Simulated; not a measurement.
Reaction (formal exchange of groups at the Si–N bond): `N[SiH2]N[SiH](N)Cl` + `B[CH2][AlH2]` → `N[SiH2]B[CH2][AlH2]` + `N[SiH](N)Cl`

Program: an electronic-structure code. Geometries: PBE0-D4/def2-TZVP. ΔE: electronic, gas phase. CCSD(T)/CBS is the MP2 limit (def2-TZVPP, def2-QZVPP) plus CCSD(T) − MP2 in def2-TZVPP, frozen cores. One conformer a species, not always the lowest. Close contacts that the SMILES don't draw, and that count in the energies: H···Al 1.86 Å in `N[SiH2]B[CH2][AlH2]`.

`N[SiH2]N[SiH](N)Cl`:

```xyz
14

N    -0.325    0.404   -1.910
Si   -1.147   -0.660   -0.826
N    -0.097   -1.130    0.457
Si    0.761   -0.113    1.534
N     0.604    1.460    0.934
Cl    2.697   -0.865    1.647
H     0.439    0.049   -2.465
H    -0.881    1.050   -2.448
H    -1.592   -1.948   -1.431
H    -2.331    0.114   -0.378
H     0.098   -2.118    0.520
H     0.309   -0.136    2.941
H     0.824    2.270    1.486
H     0.641    1.622   -0.062
```

`B[CH2][AlH2]`:

```xyz
9

B     0.048    0.636    1.244
C     0.437    0.648   -0.214
Al   -0.363   -1.026   -0.919
H    -0.999    1.098    1.604
H     0.733    0.078    2.057
H     1.497    0.500   -0.445
H    -0.039    1.404   -0.846
H    -1.816   -0.986   -1.548
H     0.502   -2.353   -0.932
```

`N[SiH2]B[CH2][AlH2]`:

```xyz
14

N    -0.455   -2.352   -0.836
Si   -0.611   -0.659   -0.812
B     1.037    0.480   -0.699
C     0.717    1.825   -0.171
Al    0.008    0.771    1.500
H     0.339   -2.793   -0.402
H    -1.247   -2.970   -0.897
H    -1.726   -0.265   -1.710
H    -1.291   -0.168    0.557
H     2.147    0.038   -0.769
H     1.480    2.570    0.050
H    -0.270    2.282   -0.310
H    -0.932    1.700    2.375
H     0.804   -0.457    2.123
```

`N[SiH](N)Cl`:

Cartesian coordinates in Å:
```
N 1.064 0.656 0.735
Si 0.011 0.147 -0.497
N -0.925 -1.131 0.114
Cl -1.005 1.874 -1.028
H 1.426 1.594 0.755
H 1.655 -0.001 1.215
H 0.588 -0.348 -1.769
H -1.401 -1.757 -0.515
H -1.414 -1.034 0.989
```

| species | MP2/def2-QZVPP energy (Eh) |
| --- | --- |
| `N[SiH2]N[SiH](N)Cl` | -1206.87877 |
| `B[CH2][AlH2]` | -308.36987 |
| `N[SiH2]B[CH2][AlH2]` | -653.94198 |
| `N[SiH](N)Cl` | -861.27970 |

(1) Work out ΔE.

Largest T1 diagnostic among the species: 0.013.

Results:

(1) ΔE = (-653.94198) + (-861.27970) − (-1206.87877) − (-308.36987) = 0.02696 Eh = +0.73 eV. CCSD(T)/CBS gives +0.66 eV.

In def2-TZVPP, CCSD(T) changes the Hartree–Fock value by −0.46 eV (the triples alone add −0.07 eV) and MP2 changes it by −0.40 eV. From PBE to PBE0 (25 % exact exchange), in def2-TZVPP and without D4, ΔE moves by +0.11 eV.

Wall-clock times of runs on species here (9 to 14 atoms): PBE0-D4/def2-TZVPP single point (4 runs), 1.9 to 5.5 s each on 2 to 4 threads, plus one NVIDIA H100 GPU for one of the runs; MP2/def2-QZVPP single point (4 runs), 7.5 to 36 s each on 2 to 4 threads, plus one NVIDIA H100 GPU for one of the runs; PBE0-D4/def2-TZVP relaxation (4 runs), 34 to 43 s each on 2 to 4 threads, plus one NVIDIA H100 GPU for one of the runs; CCSD(T)/def2-TZVPP single point (4 runs), 12 s to 14 min each on 2 to 4 threads, plus one NVIDIA H100 GPU for one of the runs; PBE0-D4/def2-TZVP vibrational analysis (2 runs), 62 s to 2.4 min each on 2 threads. They ran on various AMD EPYC and Arm Neoverse processors (where recorded). Some hosts and some GPUs were shared with other jobs. The program was a development build.
